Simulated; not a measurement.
Question: The mean radii <r> (bohr) of the occupied orbitals of an atom or ion are listed with their occupations. Method: Dirac Kohn-Sham, exchange-only PBE, spin-unpolarised, spherical densities, finite nucleus; Fermi nuclear charge, rms radius of each element as measured or else 0.836 A^(1/3) + 0.57 fm; computed with a radial shooting solver on a logarithmic mesh with Libxc functionals.

orbital  occ.      <r>
1s1/2       2  0.01162
2s1/2       2  0.04754
2p1/2       2  0.03779
2p3/2       4  0.04923
3s1/2       2   0.1194
3p1/2       2   0.1107
3p3/2       4   0.1284
3d3/2       1   0.1089

Name the element and its charge. Open shells, if any, fill j = l - 1/2 first.

Answer: Z = 102, nobelium, charge +83: No83+ in [Ar] 3d1. The 1s radius gives Z: for a bare nucleus <r> = (2 gamma + 1)/(2Z) with gamma = sqrt(1 - (Z/c)^2), 0.01145 bohr for Z = 102, and screening makes it slightly larger (0.01162 here). The occupations add up to 19, and the charge is Z minus that.

Run time: the calculation behind this needed 0.06 s (wall time) on one thread (processor not recorded).
